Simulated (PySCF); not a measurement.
**Cm(89+): ionisation energy**

Cm(89+) [He] 2s2 2p3 [2p1/2^2 2p3/2^1, M_J = 3/2] → Cm(90+) [He] 2s2 2p2 [2p1/2^2, M_J = 0], as a difference of total energies. Calculation: PySCF 2.14, in an uncontracted even-tempered set (16 s from 92 bohr⁻², ratio 2.4; 14 p from 120 bohr⁻², ratio 2.4; 5 d from 390 bohr⁻², ratio 2.6; 4 f from 580 bohr⁻², ratio 2.6); the two-component X2C-1e Hamiltonian. Correlated levels: nothing frozen; the 26 highest virtual spinors dropped. "Screened" scales the spin-orbit matrix elements by Boettger's factors to mimic the two-electron term; Breit and QED terms are absent.

| method | ionisation energy (eV) |
| --- | --- |
| GHF (spin-free) | 30527.2 |
| GMP2 (spin-free) | 30527.8 |
| GHF (screened spin-orbit) | 29165.8 |
| GMP2 (screened spin-orbit) | 29166.5 |

For this ion Breit and QED terms and the two-electron picture change, all absent here, outweigh the correlation shift from GHF to GMP2.

The spin-free rows relax to the high-spin LS determinant and lack the spin-orbit shift.

The labels give the starting determinants; with spin-orbit coupling the two ends relaxed to ⟨J²⟩ = 3.75, ⟨L²⟩ = 2.67, ⟨S²⟩ = 1.46 and ⟨J²⟩ = 0.00, ⟨L²⟩ = 1.33, ⟨S²⟩ = 1.33.

For comparison: 29100 ± 300 eV (theoretical estimate listed by NIST; NIST Atomic Spectra Database, ionization energies).
